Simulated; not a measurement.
Reaction (cleavage of the B–B bond): `CBBF` + `O[SiH3]` → `FBO[SiH3]` + `BC`

Gas-phase electronic energies from the program, PBE0-D4/def2-TZVP geometries. CCSD(T)/CBS is the MP2 limit (def2-TZVPP, def2-QZVPP) plus CCSD(T) − MP2 in def2-TZVPP, frozen cores. This one scheme is used for every species. Functionals use def2-TZVPP. B3LYP here is the variant with VWN-RPA as its local correlation; programs differ in this. HSE06 is defined as in plane-wave codes. Each species was taken in one conformer, which may not be the lowest.

```tsv
level	ΔE (kJ/mol)	difference from CCSD(T)/CBS
LDA (SPW92)	-171.0	5.3
PBE-D4	-163.0	13.3
revPBE-D4	-161.4	14.9
BLYP-D4	-172.9	3.4
r2SCAN-D4	-176.1	0.2
B97M-V	-174.9	1.4
PBE0-D4	-169.1	7.2
B3LYP-D4	-177.5	-1.2
r2SCANh-D4	-177.5	-1.2
HSE06-D4	-169.1	7.2
BHLYP-D4	-185.5	-9.2
ωB97X-V	-174.0	2.3
ωB97M-V	-179.0	-2.7
B2PLYP	-180.5	-4.2
PBE-QIDH	-177.7	-1.4
PBE	-162.5	13.8
revPBE	-159.2	17.1
BLYP	-171.6	4.7
r2SCAN	-176.1	0.2
PBE0	-168.6	7.7
B3LYP	-176.6	-0.3
r2SCANh	-177.4	-1.1
r2SCAN0	-179.3	-3.0
HSE06	-168.7	7.6
CAM-B3LYP	-181.2	-4.9
LC-ωPBE	-170.2	6.1
RPA@PBE/def2-TZVPP	-176.0	0.3
HF/def2-SVP	-202.8	-26.5
MP2/def2-SVP	-201.2	-24.9
CCSD(T)/def2-SVP	-195.4	-19.1
HF/def2-TZVPP	-192.9	-16.6
MP2/def2-TZVPP	-183.6	-7.3
SCS-MP2/def2-TZVPP	-183.5	-7.2
CCSD/def2-TZVPP	-179.5	-3.2
CCSD(T)/def2-TZVPP	-178.7	-2.4
HF/def2-QZVPP	-193.8	-17.5
SCS-MP2/def2-QZVPP	-182.5	-6.2
HF/CBS(def2)	-193.9	-17.6
MP2/CBS(def2)	-181.3	-5.0
CCSD/CBS(def2)	-177.1	-0.8
CCSD(T)/CBS	-176.3	0
```

Largest T1 diagnostic among the species: 0.013.

From PBE to PBE0 (25 % exact exchange), in def2-TZVPP and without D4, ΔE moves by −6.1 kJ/mol. Leaving LDA and LC-ωPBE aside and taking each functional with its dispersion term where it has one, the values spread over 24.1 kJ/mol, from BHLYP-D4 to revPBE-D4. LDA lies −8.5 kJ/mol from PBE without D4.

CCSD(T)/CBS has its own doubt, a few kJ/mol and more with outer-core shells, so smaller differences from it don't rank the levels.

Wall times of runs on species here (6 to 9 atoms): revPBE-D4/def2-TZVPP single point (4 runs), 0.8 to 2.5 s each; BLYP-D4/def2-TZVPP single point (4 runs), 0.9 to 2.5 s each; B97M-V/def2-TZVPP single point (4 runs), 3.1 to 8 s each; PBE0-D4/def2-TZVP vibrational analysis (4 runs), 22 s to 2.2 min each. They ran on 2 threads of AMD EPYC 7R13 or Arm Neoverse V2 (where recorded). Some hosts were shared, so the times are rough. The program was a development build.
